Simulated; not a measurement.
`[SiH3][SeH]` + `C=CC=[Se]` → `C=CC(=[Se])[SeH]` + SiH₄ at 400 K and 1 bar (formal exchange of groups at the Se–Si bond).

Gas-phase electronic energies from the program, PBE0-D4/def2-TZVP geometries. CCSD(T)/CBS is the MP2 limit (def2-TZVPP, def2-QZVPP) plus CCSD(T) − MP2 in def2-TZVPP, frozen cores. This one scheme is used for every species. For Se outer-core shells are correlated without core-valence functions, which leaves a few kJ/mol of doubt a bond. Scalar relativity is left out up to krypton. Each species was taken in one conformer, which may not be the lowest.

```json
{"species": "`[SiH3][SeH]`", "CCSD(T)/CBS energy (Eh)": "-2692.20088", "H − E (kJ/mol)": "107.1", "S (J/(mol·K))": "307.6"}
{"species": "`C=CC=[Se]`", "CCSD(T)/CBS energy (Eh)": "-2517.21565", "H − E (kJ/mol)": "177.2", "S (J/(mol·K))": "330.7"}
{"species": "`C=CC(=[Se])[SeH]`", "CCSD(T)/CBS energy (Eh)": "-4917.92433", "H − E (kJ/mol)": "180.2", "S (J/(mol·K))": "388.9"}
{"species": "SiH₄", "CCSD(T)/CBS energy (Eh)": "-291.46306", "H − E (kJ/mol)": "96.9", "S (J/(mol·K))": "218.6"}
```

H − E and S are ideal-gas, rigid-rotor, harmonic terms from PBE0-D4/def2-TZVP, for one conformer and one mirror image of each species. 1 Eh = 2625.50 kJ/mol, R = 8.31446 J/(mol·K).

**Question.** By hand: ΔE, ΔH, ΔS and ΔG.

**Answer.** ΔE = (-4917.92433) + (-291.46306) − (-2692.20088) − (-2517.21565) = 0.02914 Eh = 76.5 kJ/mol. Δ(H − E) = 180.2 + 96.9 − 107.1 − 177.2 = -7.2, so ΔH = 69.3 kJ/mol. ΔS = 388.9 + 218.6 − 307.6 − 330.7 = -30.8 J/(mol·K). ΔG = 69.3 − 400 × (-30.8)/1000 = 81.6 kJ/mol.

**Question.** By hand: the equilibrium constant, and the temperature at which ΔG would vanish if ΔH and ΔS stayed fixed.

**Answer.** log₁₀ K = −ΔG/(RT ln 10) = -10.7. ΔH and −TΔS have one sign here, so there is no such temperature.

ΔH outweighs TΔS. A doubt of 5 kJ/mol in ΔE shifts log₁₀ K by 0.7 here. Other conformers and mirror images would add mixing entropy, several J/(mol·K) or more a flexible species. Modes under 60 cm⁻¹, often nearly free rotors, make the harmonic entropy too high. These are equilibria of isolated gas molecules and say nothing of rates. Largest T1 diagnostic: 0.018 (customary marks: 0.02 for closed shells, 0.045 for open ones).

Wall-clock times of runs on species here (5 to 9 atoms): PBE0-D4/def2-TZVPP single point (4 runs), 0.45 to 4.6 s each on 2 to 4 threads; PBE0-D4/def2-TZVP relaxation (4 runs), 2 to 55 s each on 2 to 4 threads; CCSD(T)/def2-QZVPP single point, 12 s on 2 threads; MP2/def2-QZVPP single point (3 runs), 7.5 to 48 s each on 2 to 4 threads; CCSD(T)/def2-TZVPP single point (4 runs), 1 s to 4.1 min each on 2 to 4 threads; PBE0-D4/def2-TZVP vibrational analysis (4 runs), 9 s to 3.8 min each on 2 to 4 threads. They ran on Intel Xeon 6975P-C or Intel Xeon Platinum 8259CL (where recorded). Some hosts were shared, so the times are rough. The program was a development build.
